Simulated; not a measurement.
Values are calculated unless marked as measured or tabulated.
All-electron atom: the darmstadtium ion Ds109+ in 1s1 (the NIST ground configuration).

Code: a radial shooting solver on a logarithmic mesh with Libxc functionals. Model: scalar-relativistic Kohn-Sham, PBE, spin-unpolarised, spherical densities, finite nucleus; Fermi nuclear charge, rms radius 6.05 fm (estimated from 0.836 A^(1/3) + 0.57 fm); without spin polarisation the odd electron is poorly described.

Energy parts (eV):
part                      energy
total                 -204704.04
kinetic                332899.90
electron-nucleus      -537787.27
Hartree                  1324.50
exchange-correlation    -1141.17

Orbitals (lengths in bohr, moments of r in powers of bohr; <r^-3> diverges for s and p1/2; r(max) is where P^2 peaks; r(90%) holds 90 % of the orbital's charge):
| orbital | occ. | eigenvalue (eV) | r(90%) | r(max) | <r> | <r^-3> |
|---|---|---|---|---|---|---|
| 1s | 1 | -203665.7 | 0.0191 | 0.005494 | 0.01006 | - |

The highest occupied level is 1s at -203666 eV. The electron density at the nucleus is 1.382e+07 e/bohr^3 (large components only). For comparison, the ionisation energy in NIST's Atomic Spectra Database is 204394 eV (theoretical). In exact Kohn-Sham theory the highest level is minus the ionisation energy, but local and semilocal functionals leave it too shallow, through self-interaction and a potential that decays too fast; potentials with the right tail come closer. Summed over all electrons, <r^2> = 0.0001471 bohr^2, which gives a Langevin (diamagnetic) susceptibility term of -0.000117 x 10^-6 cm^3/mol. The density falls to 0.001 e/bohr^3 at r = 0.08 bohr.

Beside tabulated values, note that scalar-relativistic runs lack spin-orbit coupling.

Run time: the run behind this took 0.02 s (wall time) on one thread (processor not recorded).
